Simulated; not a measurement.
Consider the atomization: `CB(C)CO` → B• + 3 C• + 9 H• + O•.

Calculated with an electronic-structure code (gas phase, PBE0-D4/def2-TZVP geometries, no zero-point term in ΔE). CCSD(T)/CBS is the MP2 limit (def2-TZVPP, def2-QZVPP) plus CCSD(T) − MP2 in def2-TZVPP, frozen cores. This one scheme is used for every species, atoms too. DFT in def2-TZVPP. Open shells (•) are unrestricted, without spin–orbit coupling. Spin–orbit coupling would lower the free atoms: a little for B, C, O. Each species was taken in one conformer, which may not be the lowest.

| level | ΔE (kJ/mol) |
| --- | --- |
| ωB97M-V | 5446.2 |
| HF/def2-TZVPP | 4083.9 |

(1) What does CCSD(T)/CBS give? (Best estimate.)

Largest T1 diagnostic among the species: 0.014.

Results:

(1) The calculation gave: +5416.1 kJ/mol. The listed levels differ from it by 30.1, -1332.2 kJ/mol.

In def2-TZVPP, CCSD(T) changes the Hartree–Fock value by +1214.5 kJ/mol (the triples alone add +63.1 kJ/mol) and MP2 changes it by +1279.6 kJ/mol; breaking electron pairs costs correlation energy, which Hartree–Fock lacks. From PBE to PBE0 (25 % exact exchange), in def2-TZVPP and without D4, ΔE moves by −69.2 kJ/mol: exact exchange takes away binding that semilocal exchange gives to molecules.

For atomizations the MP2-based limit and the directly extrapolated one differ by several kJ/mol either way, and by 10 to 25 for some Ge, Se and Sn compounds, so smaller differences from it don't rank the levels.

Wall-clock times of runs on species here (14 atoms): PBE0-D4/def2-TZVPP single point, 4.8 s; wB97M-V/def2-TZVPP single point, 20 s; MP2/def2-QZVPP single point, 49 s; PBE0-D4/def2-TZVP relaxation, 1.7 min; CCSD(T)/def2-TZVPP single point, 6.5 min. They ran on 4 threads of Arm Neoverse N1. The hosts were shared, and the program was a development build.
